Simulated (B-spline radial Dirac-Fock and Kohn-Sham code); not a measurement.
Total and shell-resolved photoionisation of Cf⁶⁺

System: californium as Cf⁶⁺, configuration 1s2 2s2 2p6 3s2 3p6 3d10 4s2 4p6 4d10 4f14 5s2 5p6 5d10 5f6 6s2 6p6.

Input file task.json (cfg lists n, l and occupation; rrms is the nuclear radius in fm):

```json
{"items": [{
  "Z": 98,
  "q": 6,
  "cfg": [[1, 0, 2], [2, 0, 2], [2, 1, 6], [3, 0, 2], [3, 1, 6], [3, 2, 10], [4, 0, 2], [4, 1, 6], [4, 2, 10], [4, 3, 14], [5, 0, 2], [5, 1, 6], [5, 2, 10], [5, 3, 6], [6, 0, 2], [6, 1, 6]],
  "A": 251,
  "rrms": 5.8435,
  "do": ["binding", "quiet", "photo"],
  "hv": [34.4, 55.0, 60, 106.0, 371.0, 600, 1000, 2000, 2330.0, 8047.8, 9760.0, 16600.0, 30000, 31000.0, 80000, 150000]
}]}
```

Command: `python xray_run.py task.json out`

The computed values come from a radial atomic solver: a relativistic central-field model (Hartree-Slater potential of the initial state, Latter tail, multipole expansion of the photon field, Dirac-Fock thresholds).

Computed thresholds (eV): K 135031.6, L1 26117.6, L2 25205.5, L3 20003.7, M1 6868.0, M2 6453.8, M3 5225.6, M4 4585.4, M5 4348.7, N1 1920.0, N2 1729.0, N3 1395.7, N4 1094.7, N5 1034.9, N6 636.8, N7 621.0, O1 518.9, O2 439.0, O3 354.8, O4 234.3, O5 221.4, O6 92.61, O7 90.63, P1 144.2, P2 115.6, P3 97.89.

| photon energy (eV) | total (b) | K (%) | L (%) | M (%) | N (%) | O (%) | P (%) |
| --- | --- | --- | --- | --- | --- | --- | --- |
| 106 | 1.064e+07 | – | – | – | – | 96.0 | 4.0 |
| 371 | 783400 | – | – | – | – | 88.5 | 11.5 |
| 600 | 707200 | – | – | – | – | 93.1 | 6.9 |
| 1000 | 2.737e+06 | – | – | – | 85.3 | 13.9 | 0.9 |
| 2000 | 962700 | – | – | – | 86.3 | 12.8 | 0.9 |
| 2330 | 693400 | – | – | – | 85.6 | 13.4 | 1.0 |
| 8047.8 | 150800 | – | – | 74.5 | 20.6 | 4.5 | 0.5 |
| 9760 | 93230 | – | – | 74.4 | 20.4 | 4.6 | 0.6 |
| 16600 | 24180 | – | – | 74.1 | 20.3 | 4.9 | 0.7 |
| 30000 | 19710 | – | 73.6 | 19.5 | 5.3 | 1.3 | 0.2 |
| 31000 | 18150 | – | 73.7 | 19.4 | 5.3 | 1.3 | 0.2 |
| 80000 | 1534 | – | 74.7 | 18.6 | 5.1 | 1.3 | 0.3 |
| 150000 | 1145 | 74.9 | 18.8 | 4.6 | 1.3 | 0.3 | 0.1 |
